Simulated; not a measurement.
All-electron atom: Bh+ in [Rn] 5f14 6d4 7s1 7p1 (not the ground configuration). Calculated with a radial shooting solver on a logarithmic mesh with Libxc functionals: scalar-relativistic Kohn-Sham, PBE, spin-polarised, spherical densities, finite nucleus; open shells are filled with parallel spins first (spin-orbit coupling, left out, can overturn this in heavy ions); Fermi nuclear charge, rms radius 5.97 fm (estimated from 0.836 A^(1/3) + 0.57 fm).

X-ray form factor f0, the Fourier transform of the density (f0(0) = 106):

sin(theta)/lambda (1/angstrom)  f0 (electrons)
0.05                                   104.631
0.1                                    101.119
0.15                                    96.547
0.2                                     91.646
0.25                                    86.744
0.3                                     81.986
0.4                                     73.181
0.5                                     65.562
0.6                                     59.152
0.8                                     49.299
1                                       42.220
1.25                                    35.759
1.5                                     30.773
2                                       22.926

Cost: the run behind this took 0.46 s (wall time) on one thread (processor not recorded).
